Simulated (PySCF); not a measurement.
Method: PBE-D3(BJ)/def2-TZVP // B3LYP-D3(BJ)/def2-TZVP (PySCF). All species are isolated molecules in the gas phase. One relaxed conformer stands for a flexible species; it need not be the lowest. 

Reference species (SMILES): `C(NB)B` (neutral, multiplicity 1).

```yaml
HOMO: -6.54 eV
LUMO: -2.68 eV
```

Changed species: `BBCN`.

**Question.** Predict the effect on the HOMO and LUMO.

**Answer.** the HOMO rises by 1.33 eV, to -5.21 eV; the LUMO goes up by 0.03 eV, to -2.65 eV.
